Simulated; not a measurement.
`BC[SiH](C)Cl` + `CC[SiH3]` → `BC[SiH2]CC` + `C[SiH2]Cl`  (formal exchange of groups at a C–Si bond)

Isolated molecules relaxed with PBE0-D4/def2-TZVP; ΔE leaves out vibrations. CCSD(T)/CBS adds triple-zeta CCSD(T) − MP2 to the extrapolated MP2 energy (def2 sets, frozen cores). DFT in def2-TZVPP. Each species was taken in one conformer, which may not be the lowest.

```tsv
level	ΔE (kJ/mol)
PBE0	4.9
HF/CBS(def2)	6.4
```

Question: What does CCSD(T)/CBS give? (Estimate.)

Answer: Computed: +4.6 kJ/mol. The listed levels differ from it by 0.3, 1.8 kJ/mol.

Largest T1 diagnostic among the species: 0.010.

CCSD(T)/CBS has its own doubt, a few kJ/mol and more with outer-core shells, so smaller differences from it don't rank the levels.

Wall-clock times of runs on species here: CCSD(T)/def2-TZVPP single point (4 runs), 33 s to 21 min each. They ran on 2 to 4 threads of Arm Neoverse V1 (where recorded). Some shared hosts; development build.
